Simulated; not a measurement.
The numbers below are computed, except where a source is named.
Bh4+, configuration [Rn] 5f14 6d3. Level of theory: scalar-relativistic Kohn-Sham, PBE, spin-unpolarised, spherical densities, finite nucleus; Fermi nuclear charge, rms radius 5.97 fm (estimated from 0.836 A^(1/3) + 0.57 fm) (a radial shooting solver on a logarithmic mesh with Libxc functionals).

Local quantities along the radius. ELF = 1/(1 + alpha^2) is the electron localisation function; alpha = (tau - tau_W)/tau_unif compares the Pauli kinetic energy density with that of the uniform gas. tau is taken from the large components.

```
   r/bohr * ELF (the largest magnitude, 1, reaches the edge; | marks zero)
0.0008582 |                                                      *
 0.001154 |                                                      *
 0.001564 |                                                      *
 0.002103 |                                                      *
 0.002849 |                                                      *
 0.003831 |                                                      *
 0.005151 |                                                     *
 0.006981 |                                                 *
 0.009385 |                                    *
  0.01272 |                    *
   0.0171 |                   *
  0.02318 |                                *
  0.03116 |                                        *
  0.04189 |                                  *
  0.05678 |                   *
  0.07633 |                           *
   0.1035 |                                     *
   0.1391 |                      *
   0.1885 |                        *
   0.2534 |                                      *
   0.3407 |                      *
   0.4618 |                      *
   0.6209 |                                  *
   0.8415 |                         *
    1.131 |                          *
    1.533 |                          *
    2.061 |            *
    2.771 |  *
    3.756 *
     5.05 *
```

On this mesh the ELF has minima near r = 0.015, 0.057, 0.16, 0.40, 0.97 bohr, which separate the shells, and maxima near 0.031 (0.75), 0.10 (0.70), 0.25 (0.71), 0.62 (0.64), 1.3 (0.53).

Run time: the calculation behind this took 0.18 s on one thread of Arm Neoverse V2. The host was shared, so the time is rough.
